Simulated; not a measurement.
trans-Mn(CN)2(en)2 (C₆H₁₆MnN₆). Charge 0, multiplicity 2. Geometry PBE-D4/def2-SVP, basis def2-TZVP.

| run | HOMO (eV) | LUMO (eV) |
| --- | --- | --- |
| A | -4.50 | -0.16 |
| B | -2.72 | -2.09 |
| C | -2.98 | -1.61 |
| D | -2.80 | -2.25 |

Single mean-field runs in def2-TZVP are fitted with def2-universal-jkfit.

HOMO and LUMO are taken over both spins.

Task: The runs used PBE, PBE0, r2SCAN, revPBE. Estimate which is which.

Result: A PBE0 (25 % exact exchange); B revPBE (0 % exact exchange); C r2SCAN (0 % exact exchange); D PBE (0 % exact exchange). Exact exchange lowers occupied and raises empty levels; among semilocal functionals meta-GGAs tend to open the gap a little, and such runs are hard to tell apart. The gap grows from 0.55 eV (PBE) to 4.34 eV (PBE0).

Run times: 4 timed runs behind this (inputs of 29 atoms) needed 5.5 to 9.5 s of wall time each, on one NVIDIA H100 GPU, with 2 threads of AMD EPYC 7R13. The hosts and some GPUs were shared, and the program was a development build.
